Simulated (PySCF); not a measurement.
# $^{29}$Si chemical shifts

[PySCF 2.14.0 with density-fitted response routines: NMR shieldings at PBE0/pcSseg-1/GIAO; coordinates at the GFN2-xTB level; fast rotation and ring inversion assumed for equivalent nuclei; in vacuum; one conformer; no relativistic terms]

Shieldings were converted by a linear fit to measured shifts: $^{29}$Si: δ = 279.94 − 0.822σ (rms 8.9 ppm, 72 shifts, 25.8 ppm with the 6 outliers that the fit left out vs TMS, solution or neat liquid). A few per cent of atoms miss by over 2 rms, more outside the fitted compound classes.

Question: Give the $^{29}$Si shifts of `C[SiH2]NCC[SiH2]C#N`, `Cl[SiH2][SiH]1CC=CC1`, `CC#C[SiH2]NCC[SiH2]C#N`, `C=C[Si@@H](CC#N)[SiH2]N`.

Answer: 
```csv
compound,environment,δ (ppm)
[CH3:1][SiH2:2][NH:3][CH2:4][CH2:5][SiH2:6][C:7]#[N:8],"Si2: silicon bonded to C, N, 2 H",-41.6
[CH3:1][SiH2:2][NH:3][CH2:4][CH2:5][SiH2:6][C:7]#[N:8],"Si6: silicon bonded to 2 C, 2 H",-64.5
[Cl:1][SiH2:2][SiH:3]1[CH2:4][CH:5]=[CH:6][CH2:7]1,"Si2: silicon bonded to Cl, Si, 2 H",-33.7
[Cl:1][SiH2:2][SiH:3]1[CH2:4][CH:5]=[CH:6][CH2:7]1,"Si3: silicon bonded to 2 C, Si, H, in a 5-membered ring",-37.0
[CH3:1][C:2]#[C:3][SiH2:4][NH:5][CH2:6][CH2:7][SiH2:8][C:9]#[N:10],"Si4: silicon bonded to C, N, 2 H",-55.8
[CH3:1][C:2]#[C:3][SiH2:4][NH:5][CH2:6][CH2:7][SiH2:8][C:9]#[N:10],"Si8: silicon bonded to 2 C, 2 H",-67.0
[CH2:1]=[CH:2][Si@@H:3]([CH2:4][C:5]#[N:6])[SiH2:7][NH2:8],"Si3: silicon bonded to 2 C, Si, H",-43.7
[CH2:1]=[CH:2][Si@@H:3]([CH2:4][C:5]#[N:6])[SiH2:7][NH2:8],"Si7: silicon bonded to N, Si, 2 H",-51.2
```

Question: Match the shifts -51.9, -61.2, -72.9 ppm to `N#C[C@@]12C[C@@H]1[C@]2([SiH3])Cl`, `N#C[C@@]1([SiH3])C=C(Cl)C1`, `C=NC1=CCOC(=O)[SiH2]1`.

Answer: -51.9: N#C[C@@]1([SiH3])C=C(Cl)C1 (silicon bonded to C, 3 H); -61.2: N#C[C@@]12C[C@@H]1[C@]2([SiH3])Cl (silicon bonded to C, 3 H); -72.9: C=NC1=CCOC(=O)[SiH2]1 (silicon bonded to 2 C, 2 H, in a 6-membered ring).

Timing: 7 timed runs behind this (PBE0/pcSseg-1 NMR shielding; inputs of 14 to 22 atoms) took 30 to 81 s of wall time each (median 61 s), on one thread of various Arm Neoverse and Intel Xeon processors. The hosts were shared with other jobs, which can slow a run.
